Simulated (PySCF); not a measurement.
## Po(2+): excitation energy

Po(2+) [Xe] 4f14 5d10 6s2 6p2 (3P) → Po(2+) [Xe] 4f14 5d10 6s1 6p3 (5S), as a difference of total energies. Computed with PySCF 2.14 in aug-cc-pwCVTZ-DK3 with one added diffuse shell each of s, d, f type (12s10p9d6f1g, 138 functions), with the spin-free X2C one-electron Hamiltonian (Gaussian nucleus). Correlated levels: valence: [Xe] 4f14 5d10 frozen; valence and next inner shell: [Kr] 4d10 4f14 frozen. The calculations carry no spin-orbit coupling.

| method | excitation energy (eV) |
| --- | --- |
| UHF | 7.883 |
| LDA | 10.783 |
| PBE | 10.477 |
| PBE0 | 9.975 |
| r2SCAN | 9.747 |
| MP2 (valence) | 8.619 |
| SCS-MP2 (valence) | 8.942 |
| MP2 (valence and next inner shell) | 9.828 |
| SCS-MP2 (valence and next inner shell) | 9.939 |

Q: How much does correlation contribute at MP2 (valence and next inner shell)?

A: 9.828 − (7.883) = 1.945 eV, measured against UHF.

Spin-orbit coupling is strong in these open shells (close to jj coupling). The scalar numbers leave it out and a first-order estimate fails, so it can dominate the gap to the real levels.
